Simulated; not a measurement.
Predict a relaxed structure of cis-Pd(acnac)2 (C₁₀H₁₆N₂O₂Pd), charge 0, singlet, at PBE-D4/def2-SVP.


```xyz
31

C    -0.421   -2.161   -2.021
C    -0.218   -3.599   -2.449
C    -1.130   -1.279   -2.860
C    -1.395    0.086   -2.590
C    -2.175    0.893   -3.609
C     1.473   -0.358    2.576
C     2.248   -1.255    3.517
C     1.247    0.988    2.926
C     0.546    1.939    2.146
C     0.401    3.352    2.674
N    -1.001    0.710   -1.488
N     0.004    1.670    0.965
O     0.099   -1.878   -0.881
O     1.081   -0.943    1.501
Pd    0.026   -0.062    0.013
H    -0.676   -3.819   -3.431
H     0.867   -3.821   -2.493
H    -0.650   -4.276   -1.684
H    -1.511   -1.684   -3.807
H    -2.450    0.285   -4.489
H    -1.578    1.760   -3.961
H    -3.108    1.292   -3.160
H    -1.274    1.699   -1.446
H     2.556   -0.735    4.443
H     1.629   -2.137    3.779
H     3.149   -1.643    2.999
H     1.651    1.331    3.888
H     0.851    3.462    3.677
H    -0.669    3.638    2.743
H     0.895    4.076    1.993
H    -0.469    2.470    0.529
```
Point group C2v (tolerance 0.1 Å). The metal has 4 neighbours: N 1.98 Å, N 1.98 Å, O 2.03 Å, O 2.03 Å. This is one stationary point.

In the def2 sets Pd takes a core potential; there is no spin–orbit coupling. Another isomer (singlet) lies 0.13 eV lower at PBE0-D4/def2-TZVP; other spin states weren't run for this one.

Run time: the PBE-D4/def2-SVP relaxation behind this (31 atoms in its input) took 11 s (wall time) on one NVIDIA H100 GPU, with 2 threads of AMD EPYC 7R13. Launch command: `dft run in.yaml --threads 2 --pin off --events-out ev --progress --plain --max-ram 22528MiB --backend cuda --devices 0, --max-vram 18GiB`. The host and GPU were shared, so the time is rough. The program was a development build.
